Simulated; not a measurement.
Basis-set extrapolation for `COB(O)S` (PBE0-D4/def2-TZVP geometry, frozen core). Multiplicity 1, RHF reference.

```csv
,def2-TZVPP,def2-QZVPP
HF,-612.957758,-612.979196
MP2 correlation,-0.922318,-0.994423
CCSD(T) correlation,-0.996805,-1.064057
```

Energies in hartree. Use E(X) = E(∞) + A·exp(−7.88·√X) for Hartree–Fock and E(X) = E(∞) + B·X^(−2.97) for correlation, with X = 3 and 4.

Problem. What is the CCSD(T) energy at the basis-set limit?

Solution. HF limit: -612.979196 + (-0.021438) × 0.13774 = -612.98215. Correlation limit: -1.064057 + (-0.067252) × 0.74074 = -1.11387. Total: -614.09602 hartree, 371.4 kJ/mol below CCSD(T)/def2-TZVPP.

Wall-clock time of a run on this molecule: PBE0-D4/def2-TZVP relaxation, 31 s. It ran on one NVIDIA H100 GPU, with 2 threads of AMD EPYC 7R13. Shared host and GPU; development build.
